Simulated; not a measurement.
Reaction (ligand exchange at a Ge–O bond): `[OH][Ge]([Cl])([Cl])[Cl]` + ethylmethylamine → `CC[N](C)[Ge]([Cl])([Cl])[Cl]` + H₂O

Gas-phase electronic energies from the program, PBE0-D4/def2-TZVP geometries. CCSD(T)/CBS is the MP2 limit (def2-TZVPP, def2-QZVPP) plus CCSD(T) − MP2 in def2-TZVPP, frozen cores. This one scheme is used for every species. Functionals use def2-TZVPP. For Ge outer-core shells are correlated without core-valence functions, which leaves a few kJ/mol of doubt a bond. Scalar relativity is left out up to krypton. Each species was taken in one conformer, which may not be the lowest.

Task: Is it downhill or uphill in electronic energy at CCSD(T)/CBS, and by how much? (Best estimate.)

Result: The calculation gave: Nearly level: ΔE = +0.02 eV.

Task: What do these levels give: r2SCAN-D4, B97M-V, PBE, CAM-B3LYP, RPA@PBE/def2-TZVPP, CCSD/CBS(def2)? (An estimate is asked.)

Result: the program gave: r2SCAN-D4 0.17, B97M-V 0.21, PBE 0.23, CAM-B3LYP 0.28, RPA@PBE/def2-TZVPP 0.07, CCSD/CBS(def2) 0.07 eV.

Largest T1 diagnostic among the species: 0.010.

At CCSD(T), def2-SVP lies +0.07 eV from the extrapolated value and def2-TZVPP +0.04 eV. In def2-TZVPP, CCSD(T) changes the Hartree–Fock value by −0.33 eV (the triples alone add −0.05 eV) and MP2 changes it by −0.40 eV.

Wall times of runs on species here (3 to 16 atoms): CCSD(T)/def2-QZVPP single point, 1.4 s on 2 threads; PBE0-D4/def2-TZVP vibrational analysis (4 runs), 0.8 s to 2 min each on 2 to 4 threads, plus one NVIDIA H100 GPU for one of the runs. They ran on AMD EPYC 7R13 or Arm Neoverse V1 (where recorded). Some hosts and some GPUs were shared, and the program was a development build.
